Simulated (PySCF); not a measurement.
IIn (SMILES [In][I]), singlet, at a GFN2-xTB geometry (such geometries of metal compounds can be far from the true shape) (core potentials on I, In).

PySCF was given this input:
```python
from pyscf import gto, scf, dft, tdscf

mol = gto.M(
    atom='''
In   -0.000000   -0.000000   -1.449299
I     0.000000    0.000000    1.339918
''',
    basis='def2-svp',
    ecp={'I': 'def2-svp', 'In': 'def2-svp'},
    charge=0,
    spin=0,
    verbose=4,
)

mf = dft.RKS(mol)
mf.xc = 'bhandhlyp'
mf.kernel()
td = mf.TDDFT()
td.nstates = 5
td.kernel()
td.analyze(verbose=3)
```

Task: Give the excitation energies found at the level BHANDHLYP/def2-SVP, TDDFT (PySCF).

Result: 3.91, 3.91, 4.30, 4.35, 4.35 eV

Task: Estimate the nuclear repulsion energy that BHANDHLYP/def2-SVP, TDDFT returns for this input.

Result: 99.6043 Eh

Task: Predict the total energy from BHANDHLYP/def2-SVP, TDDFT.

Result: -487.7908 Eh
